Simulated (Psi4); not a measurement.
Pair of molecules, SMILES F with SMILES FC(F)F, pulled apart as rigid monomers along the line of their centres of mass from the B3LYP-D3(BJ)/def2-TZVP minimum (SMILES order as in the coordinates).
Starting geometry (charge 0, multiplicity 1):
| atom | x (Å) | y (Å) | z (Å) |
|---|---|---|---|
| F | 0.2502 | 0.2326 | -0.1442 |
| H | -0.0247 | 0.9142 | 0.4229 |
| F | -0.1762 | 1.1191 | 2.4388 |
| C | 0.2081 | -0.0561 | 3.0036 |
| F | -0.8318 | -0.5392 | 3.6869 |
| F | 1.2019 | 0.2067 | 3.8550 |
| H | 0.5263 | -0.7493 | 2.2263 |

Computed with SAPT0/jun-cc-pV(D+d)Z (Psi4).

| H2···F3 (Å) | electrostatics (kcal/mol) | exchange (kcal/mol) | induction (kcal/mol) | dispersion (kcal/mol) | total |
|---|---|---|---|---|---|
| 1.83 | … | 8.70 | -2.06 | -1.47 | -2.25 |
| 2.03 | -4.92 | 3.94 | -1.04 | -0.91 | -2.93 |
| 2.33 | -2.88 | 1.19 | -0.41 | -0.47 | -2.57 |
| 2.84 | -1.40 | … | -0.12 | -0.18 | -1.53 |
| 3.65 | -0.57 | 0.01 | -0.03 | -0.05 | -0.64 |

Task: Complete the blanks.

Result: 
- 1.83, electrostatics (kcal/mol): -7.42
- 2.84, exchange (kcal/mol): 0.15
